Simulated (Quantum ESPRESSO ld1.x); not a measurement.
Species: Cm LVII. Configuration: [Kr] 4d4. Calculated with ld1.x of Quantum ESPRESSO 7.5: scalar-relativistic Kohn-Sham, LDA (Slater exchange, Perdew-Zunger correlation), spin-polarised, spherical densities, point nucleus; open shells are filled with parallel spins first.

Normalised radial functions P(r) = r R(r), r in bohr:

r            5s up
0.0006699   0.1920
0.0008654   0.2248
0.001109    0.2602
0.001432    0.2996
0.001836    0.3391
0.002371    0.3788
0.003039    0.4121
0.003925    0.4348
0.00503     0.4371
0.006497    0.4078
0.008326    0.3363
0.01076     0.2068
0.01378     0.0232
0.01766    -0.2060
0.02281    -0.4500
0.02924    -0.6198
0.03777    -0.6209
0.0484     -0.3665
0.06252     0.1476
0.08011     0.6884
0.1035      0.8912
0.1326      0.4190
0.1713     -0.5834
0.2195     -1.2103
0.2836     -0.6071
0.3634      0.8822
0.4656      1.8230
0.6015      1.4199
0.7708      0.5538
0.9957      0.0967
1.276       0.0073

5s up (empty): eigenvalue -2451.3 eV, 4 radial nodes at r = 0.0142, 0.0586, 0.149, 0.316 bohr, <r> = 0.472 bohr, 90 % of the charge inside 0.655 bohr.

The calculation behind this took 0.9 s of wall time on one thread (processor not recorded).
